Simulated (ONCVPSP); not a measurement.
Scattering properties, ONCV potential for No

* Element: No
* Generator: ONCVPSP 4.0.1
* Type: optimised norm-conserving Vanderbilt (ONCV)
* Functional: PBE
* Relativity: scalar-relativistic
* Frozen core: [Xe] 4f14 5d10 6s2
* Valence charge: 22
* Reference configuration: 5f14 6p6 7s2
* Partial waves: 7s: rc 3.05 bohr, ncon 4, nbas 8, qcut 1.7 1/bohr, 2 projectors, debl 3.3 Ha; 6p: rc 1.80 bohr, ncon 4, nbas 8, qcut 8.5 1/bohr, 3 projectors, debl 2.4 Ha; d scattering state at 0.04 Ha: rc 3.20 bohr, ncon 5, nbas 9, qcut 3.2 1/bohr, 2 projectors, debl 4 Ha; 5f: rc 1.06 bohr, ncon 4, nbas 8, qcut 11.5 1/bohr, 1 projector
* Local potential: polynomial inside 1.05 bohr (lpopt 5, dvloc0 0 Ha)
* Core correction: Teter function, fcfact 1.75, rcfact 1.3

In the d channel the program set the typed energies aside and used 0.050, 4.050 Ha.

The phase is arctan(r·R′/R) of the radial function R(r), unwrapped; energies in Ha, scanned from -2 to 5 Ha. A pole is an energy at which the radial function vanishes at the test radius. The pseudo phase is shifted by a multiple of π to meet the all-electron one at the reference energy, and phase errors are pseudo minus all-electron; the curves can meet again beyond the range given. Levels narrower than the energy grid can be missing from the lists of poles.

A narrow feature of the pseudo curve, probably an extra level, lies near 0.04 Ha in the s channel; the grid steps over it, so the window and error are not given (n/a).

```csv
channel,radius (bohr),reference energy (Ha),"poles, all-electron","poles, pseudo",unbroken range about the reference energy with phases within 0.05 rad,phase error 1 Ha above the reference energy (rad)
s,3.10,-0.15,"0.73, 4.16","0.75, 4.09",n/a,n/a
p,1.83,-0.94,0.32,0.32,the whole range,-0.000
d,3.25,0.05,"0.34, 2.55","-0.94, 0.34, 2.60",-0.9 to 0.9,+0.150
f,1.08,-0.21,3.01,3.10,the whole range,+0.001
```

Note: ghosts flagged at negative energy: s at -327.3 eV, d at -26.1 eV; GHOST(+) flagged for s at 1.80 eV, p at 81.7 eV. A true bound ghost makes a file unfit for plane-wave use.

Phases in the s channel:

```csv
E (Ha),all-electron,pseudo
-1.98,1.358,1.351
-1.80,1.340,1.335
-1.62,1.319,1.314
-1.44,1.293,1.288
-1.26,1.258,1.253
-1.08,1.210,1.203
-0.90,1.136,1.128
-0.72,1.011,1.001
-0.54,0.757,0.744
-0.36,0.165,0.153
-0.18,-0.683,-0.684
0.00,-1.134,-1.147
0.18,-1.334,-1.314
0.36,-1.443,-1.433
0.54,-1.515,-1.507
0.72,-1.569,-1.563
0.90,-1.615,-1.610
1.08,-1.661,-1.656
1.26,-1.711,-1.708
1.44,-1.776,-1.774
1.62,-1.873,-1.873
1.80,-2.057,-2.062
1.98,-2.521,-2.547
2.16,-3.543,-3.580
2.34,-4.151,-4.163
2.52,-4.374,-4.378
2.70,-4.481,-4.482
2.88,-4.544,-4.545
3.06,-4.587,-4.587
3.24,-4.618,-4.618
3.42,-4.643,-4.643
3.60,-4.663,-4.664
3.78,-4.680,-4.683
3.96,-4.696,-4.700
4.14,-4.711,-4.718
4.32,-4.725,-4.737
4.50,-4.740,-4.759
4.68,-4.755,-4.790
4.86,-4.771,-4.841
```

Cost: the ONCVPSP run behind this took 7.8 s on one thread (processor not recorded).
